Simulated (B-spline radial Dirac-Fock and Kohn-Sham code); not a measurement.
Core-level shifts of meitnerium with charge state

These are calculated numbers from a radial atomic solver; the model is ΔSCF Dirac-Fock with Breit, self-energy and vacuum polarisation, finite nucleus, configuration average. Each ion is free and in its tabulated ground configuration. No correlation.

Reference: Mt⁷⁷⁺, [Ar] 3d10 4s2 4p2, with K 182937.4 eV, L1 41299.1 eV, L2 40256.7 eV, M2 14350.0 eV, M3 12026.7 eV, Kα1 (K-L3) 151897.2 eV, Kβ1 (K-M3) 170910.7 eV. Shifts from it, in eV (a dash: the subshell is empty, belongs to an open shell averaged over j, or its hole state is left out as unreliable):

```tsv
ion	configuration	K	L1	L2	M2	M3	Kα1	Kβ1
Mt⁷⁸⁺	[Ar] 3d10 4s2 4p1	+165.5	+146.5	+149.3	+127.5	+123.0	+21.41	+42.50
Mt⁷⁹⁺	[Ar] 3d10 4s2	+332.3	+293.9	+299.7	+255.7	+246.7	+43.15	+85.60
Mt⁸⁰⁺	[Ar] 3d10 4s1	+501.3	+441.5	+456.7	+390.8	+376.6	+60.82	+124.70
Mt⁸¹⁺	[Ar] 3d10	+679.4	+595.4	+614.7	+526.6	+507.2	+86.62	+172.19
Mt⁸²⁺	[Ar] 3d9	+956.1	+864.2	+887.3	+737.8	+701.1	+97.56	+254.95
Mt⁸³⁺	[Ar] 3d8	+1235.3	+1135.3	+1162.2	+950.5	+896.4	+108.87	+338.95
```

Over this range K (1s) moves by +1235.3 eV and Kα1 by +108.9 eV: a line is a difference of two levels that shift in the same direction.
